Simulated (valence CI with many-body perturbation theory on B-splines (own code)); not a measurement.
Which ion has this spectrum?

A relativistic CI+MBPT calculation for an atom or ion with 83 electrons gives these levels (cm⁻¹):

```tsv
J	Parity	E	g
3/2	odd	0.0	1.42
3/2	odd	67574	1.43
5/2	odd	75917	1.20
1/2	odd	89595	0.66
5/2	odd	115106	0.84
7/2	odd	123435	1.15
3/2	odd	158091	1.28
7/2	odd	179020	0.94
5/2	odd	180405	0.92
3/2	odd	185122	0.58
9/2	odd	186461	1.13
7/2	odd	186886	1.20
9/2	odd	189009	1.19
5/2	odd	190593	1.15
```

The energies are calculated, with errors of perhaps 400 cm⁻¹, more in some levels.

**Question.** Which is it?
A. Th7+
B. Pa8+
C. Np10+
D. Ac6+

**Answer.** A. Th7+, ground level (6s^2 6p1/2^2 6p3/2) J=3/2.

Timing: the run behind this took 13 min (wall time) on one thread of Intel Xeon at 2.3 GHz. The host was shared, so the time is rough.
